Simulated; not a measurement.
Results of a calculation; reference values are marked as such.
Question: Pu4+, 90 electrons, occupied as [Rn] 5f4 (the NIST ground configuration). Code: a radial shooting solver on a logarithmic mesh with Libxc functionals. Model: scalar-relativistic Kohn-Sham, SCAN, spin-polarised, spherical densities, finite nucleus; open shells are filled with parallel spins first (spin-orbit coupling, left out, can overturn this in heavy ions); meta-GGA in the generalised Kohn-Sham scheme; Fermi nuclear charge, rms radius 5.8948 fm. Some entries of the table are withheld. Estimate them.

| orbital | occ. | eigenvalue (Ry) | <r> (bohr) |
|---|---|---|---|
| 1s down | 1 | -8992.486 | 0.01322 |
| 1s up | 1 | -8992.486 | 0.01322 |
| 2s up | 1 | -1700.689 | 0.05547 |
| 2s down | 1 | -1700.687 | 0.05547 |
| 2p up | 3 | -1403.299 | 0.05199 |
| 2p down | 3 | -1403.297 | 0.05199 |
| 3s up | 1 | -436.0044 | 0.1431 |
| 3s down | 1 | -435.9735 | 0.1431 |
| 3p up | 3 | -353.5460 | 0.1478 |
| 3p down | 3 | -353.5108 | 0.1478 |
| 3d up | 5 | -283.9512 | 0.1347 |
| 3d down | 5 | -283.9201 | 0.1347 |
| 4s up | 1 | -115.4786 | 0.3092 |
| 4s down | 1 | -115.4527 | 0.3092 |
| 4p up | 3 | -88.46265 | 0.3336 |
| 4p down | 3 | -88.43841 | 0.3336 |
| 4d up | 5 | -61.90365 | 0.3460 |
| 4d down | 5 | -61.87398 | 0.3460 |
| 4f up | 7 | -34.16195 | 0.3405 |
| 4f down | 7 | -34.11561 | 0.3404 |
| 5s up | 1 | -28.37110 | 0.6400 |
| 5s down | 1 | -28.27515 | 0.6395 |
| 5p up | 3 | -19.94970 | 0.7193 |
| 5p down | 3 | -19.82324 | 0.7188 |
| 5d up | 5 | -11.18260 | 0.8376 |
| 5d down | 5 | -11.01029 | 0.8376 |
| 6s up | 1 | -6.64232 | (1) |
| 6s down | 1 | -6.56760 | (2) |
| 6p up | 3 | -4.53634 | 1.659 |
| 6p down | 3 | -4.45582 | 1.668 |
| 5f up | 4 | -3.24357 | 1.220 |

Answer: 
(1) 6s up <r> (bohr): 1.381
(2) 6s down <r> (bohr): 1.395

The calculation behind this took 0.44 s on one thread of Arm Neoverse N1. The host was shared with other jobs.
